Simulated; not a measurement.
Results of a calculation; reference values are marked as such.
Trend from Ti+ to Rf+: ionisation energy by Delta-SCF between NIST ground configurations, and size. Code: a radial shooting solver on a logarithmic mesh with Libxc functionals. Model: Dirac Kohn-Sham, PBE, spin-unpolarised, spherical densities, point nucleus; open shells fill j = l - 1/2 first.

species,configuration,IE (eV),NIST (eV),kind,-e(HOMO) (eV),outermost,<r> outermost (bohr),r at 0.001 e/bohr^3 (bohr)
Ti+,[Ar] 3d2 4s1,13.568,13.576,exp.,10.347 (4s1/2),4s1/2,3.19,4.19
Zr+,[Kr] 4d2 5s1,12.923,13.130,exp.,9.927 (5s1/2),5s1/2,3.43,4.48
Hf+,[Xe] 4f14 5d1 6s2,15.309,14.61,theory,10.938 (5d3/2),6s1/2,3.12,4.58
Rf+,[Rn] 5f14 6d1 7s2,14.343,14.35,theory,9.902 (6d3/2),7s1/2,3.04,4.55

Reference values: NIST Atomic Spectra Database (exp. = measured, semi-emp. = semi-empirical, theory = theoretical value adopted there). Spin polarisation and multiplet splitting are left out, so open shells lie too high by an amount that depends on their filling.

Beside tabulated values, note that spin-unpolarised runs miss the spin-polarisation part of the exchange energy of open shells.

Timing: 8 timed runs behind this took 0.1 to 0.35 s of wall time each (median 0.2 s), on one thread (processor not recorded).
